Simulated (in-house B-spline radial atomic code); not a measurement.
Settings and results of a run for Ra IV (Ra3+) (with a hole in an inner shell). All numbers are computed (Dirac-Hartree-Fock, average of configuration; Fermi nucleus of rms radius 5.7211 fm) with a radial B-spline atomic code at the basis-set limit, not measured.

Command:
```bash
python run_scf.py task.json out
```
Settings (nuclear radius in fm, mass in u):
```
Z                88
configuration    1s2 2s1 2p6 3s2 3p6 3d10 4s2 4p6 4d10 4f14 5s2 5p6 5d10 6s2 6p6
hamiltonian      dirac
method           hf
spin_polarised   False
nucleus          fermi
rms_radius       5.7211
atomic_mass      226.02541
speed_of_light   137.035999084
```

Output (hartree, bohr):
```
 radial grid: 77 intervals, B-splines of order 8, outer radius 51.8919 bohr

 iter        energy (Eh)    residual
    1      -24312.365486    9.80e-01
    2      -24315.647204    1.92e-01
    3      -24316.465176    3.65e-02
    4      -24316.499389    1.35e-02
    5      -24316.502078    3.97e-03
    6      -24316.502456    1.26e-03
    7      -24316.502472    1.43e-04
    8      -24316.502472    1.49e-05
    9      -24316.502472    1.44e-06
   10      -24316.502472    1.21e-07

 total energy                    -24316.50247
 kinetic                           28892.1610
 electron-nucleus                 -61935.5214
 electron-electron                  8726.8579

 first-order corrections (not in the total)
   Gaunt                            33.7597
   retardation                      -3.6009
   frequency dependence             -0.8344
   self-energy                      26.3687
   Uehling                          -6.1510
   Wichmann-Kroll                    0.3114
   recoil                            0.0338

 orbital      occ     eigenvalue          <r>       <r^2>       <1/r>       r_max    small
 1s1/2      2.000     -3861.5426    0.0145649 0.000296348     113.398    0.008785  1.15e-01
 2s1/2      1.000      -723.7667    0.0604006  0.00439458     28.4741      0.0518  2.69e-02
 2p1/2      2.000      -696.0082    0.0490624  0.00303638     28.4467     0.03736  2.71e-02
 2p3/2      4.000      -581.7057    0.0586642  0.00419251     21.7231     0.04571  2.34e-02
 3s1/2      2.000      -184.2130     0.155892   0.0279916      10.532      0.1453  9.39e-03
 3p1/2      2.000      -172.3731     0.146741   0.0252156     10.3912      0.1347  9.26e-03
 3p3/2      4.000      -145.7786     0.163928   0.0312538     8.61679      0.1512  8.17e-03
 3d3/2      4.000      -126.4907     0.141484   0.0234896     8.51957      0.1164  8.05e-03
 3d5/2      6.000      -120.9139     0.146668   0.0251174     8.14098      0.1209  7.77e-03
 4s1/2      2.000       -47.9939     0.340169    0.130687     4.48819      0.3237  3.32e-03
 4p1/2      2.000       -42.5333     0.338869    0.130708     4.37524      0.3197  3.22e-03
 4p3/2      4.000       -35.6242     0.372392    0.157548     3.78452      0.3514  2.82e-03
 4d3/2      4.000       -26.6682     0.370199    0.157956     3.60411      0.3394  2.62e-03
 4d5/2      6.000       -25.3471     0.380761    0.166862      3.4721       0.349  2.51e-03
 4f5/2      6.000       -13.3438      0.37444    0.164733     3.18744      0.3002  2.17e-03
 4f7/2      8.000       -13.0085     0.379856    0.169385     3.13695      0.3045  2.12e-03
 5s1/2      2.000       -11.4180     0.724965    0.586813     1.93521      0.6829  9.85e-04
 5p1/2      2.000        -9.2474     0.757102    0.643016     1.82794      0.7046  9.01e-04
 5p3/2      4.000        -7.7005     0.830688    0.773738     1.61767      0.7715  7.74e-04
 5d3/2      4.000        -4.3557     0.943813     1.01197     1.39585      0.8426  6.00e-04
 5d5/2      6.000        -4.1197      0.97229     1.07362     1.34711      0.8668  5.68e-04
 6s1/2      2.000        -2.5952      1.63147     2.96739     0.80368       1.492  2.26e-04
 6p1/2      2.000        -1.9019      1.79815     3.61654    0.723008       1.623  1.87e-04
 6p3/2      4.000        -1.6289      1.99105     4.42894    0.641366       1.795  1.53e-04
```

Time taken, with all properties: 1.6 s on 1 thread of Arm Neoverse V1, on a shared host.

For the Dirac Hamiltonian the kinetic term is c α·p + (β - 1)c².
